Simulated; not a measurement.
CHO (SMILES [CH]=O), doublet, at a GFN2-xTB geometry.

The program was given this input:
Input:
```yaml
crystal:
  periodic: [false, false, false]
  atoms:
    - {symbol: C, position_ang: [0.05077793, 0.58558918, 0.01134278]}
    - {symbol: O, position_ang: [0.06582174, -0.59411259, -0.01340927]}
    - {symbol: H, position_ang: [-0.83124157, 1.23936563, 0.03921745]}
basis:
  gaussian:
    orbitals: 6-311G__.json
magnetization: {spin_polarized: true, initial_magnetization: 1}
correlation: {method: bccd_t}
```
The basis file holds 6-311G** in the JSON format of the Basis Set Exchange.

### Question
Predict the number of basis functions from BCCD(T)/6-311G**.

### Answer
42

### Question
Estimate the SCF-reference <S^2> that BCCD(T)/6-311G** returns for this input.

### Answer
0.765

### Question
Predict the total energy from BCCD(T)/6-311G**.

### Answer
-113.6150 Eh

### Question
What coupled-cluster correlation energy (counted from the Hartree–Fock energy, with the core orbitals frozen and without the perturbative part) does BCCD(T)/6-311G** give?

### Answer
-0.3219 Eh
